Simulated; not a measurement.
Results of a calculation; reference values are marked as such.
Neutral zinc, configuration [Ar] 3d10 4s2.

Level of theory: non-relativistic Kohn-Sham, LDA (Slater exchange, Perdew-Wang correlation), spin-polarised, spherical densities, point nucleus (a radial shooting solver on a logarithmic mesh with Libxc functionals).

Energy parts (Ry):
part                       energy
total                 -3553.12296
kinetic                3549.38224
electron-nucleus      -8514.30782
Hartree                1548.09280
exchange-correlation   -136.29017

Orbitals (lengths in bohr, moments of r in powers of bohr; <r^-3> diverges for s and p1/2):
orbital  occ.  eigenvalue (Ry)     <r^2>  <r^-3>      <r>       <r^4>
1s          2        -689.9397  0.003510       -  0.05118  0.00003134
2s          2        -83.06253   0.06245       -   0.2302    0.006744
2p          6        -73.29744   0.04894   754.8   0.1999    0.004816
3s          2         -9.14573    0.5555       -   0.6930      0.5051
3p          6         -6.04438    0.6113   97.42   0.7189      0.6663
3d         10         -0.79756     1.114   9.541   0.9055       3.863
4s          2         -0.44547     8.410       -    2.677       126.8

The highest occupied level is 4s at -6.061 eV. The density falls to 0.001 e/bohr^3 at r = 4.20 bohr.

Timing: the calculation behind this took 0.27 s of wall time on one thread (processor not recorded).
